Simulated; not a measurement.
(MeMg-mu-H)2 (C2H8Mg2), 12 atoms. Hardware: 4 threads of Arm Neoverse V2 on a shared host.

Correlated methods freeze 4 core orbitals; core or outer-core shells of Mg are correlated, in sets that lack core-valence functions.

Problem. How many basis functions does each of these runs have, and roughly what does it cost? PBE-D4/def2-TZVP, charge 1 doublet at the geometry of the charge 0 singlet, energy, from earlier orbitals; PBE0-D4/def2-TZVP, charge 0 singlet, energy, from earlier orbitals; PBE0-D4/def2-SVP, charge 0 singlet, energy, from earlier orbitals; r2SCAN-D4/def2-TZVP, charge 0 triplet at the geometry of the charge 0 singlet, energy, from earlier orbitals; PBE0-D4/def2-TZVP, charge 0 triplet at the geometry of the charge 0 singlet, energy; BHLYP-D4/def2-TZVP, charge 0 singlet, energy, from earlier orbitals; B3LYP-D4/def2-SVP, charge 0 singlet, relaxation, 7 steps; PBE0-D4/def2-TZVP, charge 1 doublet at the geometry of the charge 0 singlet, energy, from earlier orbitals; ωB97M-V/def2-TZVP, charge 0 singlet, energy, from earlier orbitals; ωB97X-V/def2-TZVP, charge 0 singlet, energy, from earlier orbitals; CCSD(T)/def2-TZVP, charge 0 singlet, energy, from earlier orbitals; r2SCAN-D4/def2-TZVP, charge 0 singlet, energy, from earlier orbitals.

Solution. Other jobs shared the machine, so times can vary by a factor of up to 3. A dash marks memory too small to be measured apart from the calling script's.

```json
{"run": "PBE0-D4/def2-SVP, charge 0 singlet, energy, from earlier orbitals", "functions": "104", "fitting or Cholesky vectors": "1162", "wall time": "1.1 s", "peak host memory (GiB)": "–"}
{"run": "PBE0-D4/def2-TZVP, charge 0 singlet, energy, from earlier orbitals", "functions": "174", "fitting or Cholesky vectors": "1288", "wall time": "1.8 s", "peak host memory (GiB)": "–"}
{"run": "BHLYP-D4/def2-TZVP, charge 0 singlet, energy, from earlier orbitals", "functions": "174", "fitting or Cholesky vectors": "1440", "wall time": "2 s", "peak host memory (GiB)": "–"}
{"run": "PBE-D4/def2-TZVP, charge 1 doublet at the geometry of the charge 0 singlet, energy, from earlier orbitals", "functions": "174", "fitting or Cholesky vectors": "1288", "wall time": "2.6 s", "peak host memory (GiB)": "–"}
{"run": "r2SCAN-D4/def2-TZVP, charge 0 singlet, energy, from earlier orbitals", "functions": "174", "fitting or Cholesky vectors": "1288", "wall time": "2.9 s", "peak host memory (GiB)": "–"}
{"run": "PBE0-D4/def2-TZVP, charge 1 doublet at the geometry of the charge 0 singlet, energy, from earlier orbitals", "functions": "174", "fitting or Cholesky vectors": "1288", "wall time": "3.8 s", "peak host memory (GiB)": "–"}
{"run": "ωB97X-V/def2-TZVP, charge 0 singlet, energy, from earlier orbitals", "functions": "174", "fitting or Cholesky vectors": "1288", "wall time": "6 s", "peak host memory (GiB)": "–"}
{"run": "ωB97M-V/def2-TZVP, charge 0 singlet, energy, from earlier orbitals", "functions": "174", "fitting or Cholesky vectors": "1288", "wall time": "6.5 s", "peak host memory (GiB)": "–"}
{"run": "PBE0-D4/def2-TZVP, charge 0 triplet at the geometry of the charge 0 singlet, energy", "functions": "174", "fitting or Cholesky vectors": "1288", "wall time": "10 s", "peak host memory (GiB)": "0.7"}
{"run": "B3LYP-D4/def2-SVP, charge 0 singlet, relaxation, 7 steps", "functions": "104", "fitting or Cholesky vectors": "1060", "wall time": "12 s", "peak host memory (GiB)": "–"}
{"run": "r2SCAN-D4/def2-TZVP, charge 0 triplet at the geometry of the charge 0 singlet, energy, from earlier orbitals", "functions": "174", "fitting or Cholesky vectors": "1288", "wall time": "16 s", "peak host memory (GiB)": "–"}
{"run": "CCSD(T)/def2-TZVP, charge 0 singlet, energy, from earlier orbitals", "functions": "174", "fitting or Cholesky vectors": "1348", "wall time": "58 s", "peak host memory (GiB)": "2"}
```
